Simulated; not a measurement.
Coupled-cluster diagnostics for Cu(NCMe)(SH) (C2H4CuNS).

Geometry of the singlet (PBE-D4/def2-SVP):

```xyz
9

Cu    2.122   -0.007    0.401
N     0.351    0.046   -0.033
C    -0.787    0.082   -0.317
C    -2.192    0.128   -0.676
H    -2.308    0.497   -1.715
H    -2.746    0.809    0.003
H    -2.644   -0.883   -0.609
S     4.213   -0.049    0.863
H     3.991   -0.623    2.083
```

Correlated methods freeze 17 core orbitals.

Task: Estimate the CCSD(T) correlation energy, the shares of MP2 and (T), T1 and the reference's ⟨S²⟩ for: charge 0, singlet, own geometry in def2-TZVP; and the rough time on 4 threads of Arm Neoverse V2 on a shared host.

Result: 
```json
{"state": "charge 0, singlet, own geometry", "basis": "def2-TZVP", "correlation (eV)": "-31.610", "MP2 share (%)": "98.6", "(T) share (%)": "4.5", "T1": "0.024", "⟨S²⟩ (pure)": "0.00 (0.00)", "wall time": "74 s"}
```
Customary marks for T1 are 0.02 (closed shells), 0.045 (open shells) and about 0.05 (3d metals). T1 exceeds 0.02 in 1 of 1 rows and 0.045 in 0; the higher it lies, the less the single-reference result can be trusted.
